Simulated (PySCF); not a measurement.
Vertical ionisation of several complexes

Computed with PySCF 2.14.0, B3LYP, def2-SVP on the ligands and scalar-relativistic core potentials on the metal (def2; Stuttgart 1997 for actinides; CRENBL for Ra), no spin-orbit coupling, vacuum. One electron is taken off at the relaxed geometry; the lower of the one or two spin states computed is given. Charges are Mulliken's.

The compounds:

```csv
compound,state,point group,M–first ligand (Å)
Pb(CH3)F,singlet,C1,2.324
Bi(CN)3,singlet,C3v,2.242
BiI3,singlet,C3v,2.858
Pb(NH2)2,singlet,C2,2.161
ReOBr4,doublet,C4v,1.666
Bi(SiH3)3,singlet,C1,2.702
```

Question: Order them by vertical ionisation energy, lowest first.
A. Pb(CH3)F
B. ReOBr4
C. Pb(NH2)2
D. Bi(SiH3)3
E. BiI3
F. Bi(CN)3

Answer: C (7.85 eV), A (8.68 eV), D (8.74 eV), E (9.09 eV), B (9.49 eV), F (11.62 eV).

Question: What are the other results?

Answer: 
```tsv
compound	ionisation energy (eV)	−ε(HOMO) (eV)	state after	change of charge on M (e)	spin on M after (e)
Pb(CH3)F	8.68	6.28	doublet	0.43	0.28
Bi(CN)3	11.62	9.60	doublet	0.27	0.14
BiI3	9.09	7.26	doublet	0.08	-0.07
Pb(NH2)2	7.85	5.68	doublet	0.34	-0.18
ReOBr4	9.49	7.52	triplet	0.03	0.70
Bi(SiH3)3	8.74	6.85	doublet	0.29	0.65
```

One start shape was tried for each compound. Distances are means of the shortest metal–ligand contacts. Open shells may have lower solutions than those found. Not shown here to be minima: Bi(SiH3)3. Unstable modes were found for Pb(CH3)F. Where the spin on M lies well between 0 and 1 the hole is shared, which such functionals overdo.

Time and hardware: 18 timed runs behind this (inputs of 4 to 13 atoms) needed 1.3 s to 3.1 min of wall time each (median 15 s), on 2 to 4 threads of various AMD EPYC, Arm Neoverse and Intel Xeon processors. The hosts were shared with other jobs, which can slow a run.
